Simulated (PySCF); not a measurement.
Two-component Hartree-Fock for Db⁹¹⁺ (dubnium, charge +91)

Start: [Ne] 3s2 3p2; 3p1/2 filled at m_j = -1/2, +1/2. Calculated with PySCF 2.14 in an even-tempered Gaussian basis (17 s from 43 bohr⁻², ratio 2.4; 15 p from 55 bohr⁻², ratio 2.4; 4 d from 180 bohr⁻², ratio 2.6; 4 f from 270 bohr⁻², ratio 2.6): generalised Hartree-Fock with the X2C-1e Hamiltonian and a Gaussian nucleus; one run each with spin-orbit coupling (SO) switched off, then screened by Boettger's factors.

| spinor shell | electrons | ε, spin-free (eV) | ε, screened SO (eV) | weight of nominal j (screened SO) | rms radius, screened SO (bohr) |
| --- | --- | --- | --- | --- | --- |
| 1s1/2 | 2 | -171617.4 | -171378.4 | 1.000 | 0.0122 |
| 2s1/2 | 2 | -41400.9 | -41310.8 | 1.000 | 0.0494 |
| 2p1/2 | 2 | -34564.6 | -40420.1 | 1.000 | 0.0407 |
| 2p3/2 | 4 | -34564.6 | -32683.2 | 1.000 | 0.0517 |
| 3s1/2 | 2 | -16528.9 | -16497.5 | 1.000 | 0.121 |
| 3p1/2 | 2 | -14631.0 | -16191.0 | 1.000 | 0.113 |

| quantity | spin-free | screened SO |
| --- | --- | --- |
| E (hartree) | -27133.42155 | -27420.14234 |
| M_J | 0 | 0 |
| ⟨J²⟩ | 2.000 | 0.000 |
| ⟨L²⟩ | 2.000 | 1.417 |
| ⟨S²⟩ | 2.000 | 1.417 |

Breit and QED terms are absent; they matter most for the inner s and p1/2 levels.

Densities and radii are taken from the X2C orbitals without a picture-change correction, which distorts them close to the nucleus.

Without spin-orbit coupling the j labels of p, d and f shells carry no meaning; the spin-free column gives the mean over the occupied spinors of each nl shell.

Of two timed runs behind this, the shorter took 3.8 s of wall time and the longer 7.1 s, on one thread of Intel Xeon Platinum 8375C. The hosts were shared, so the times are rough. Work shared with other runs, such as the integrals, isn't counted.
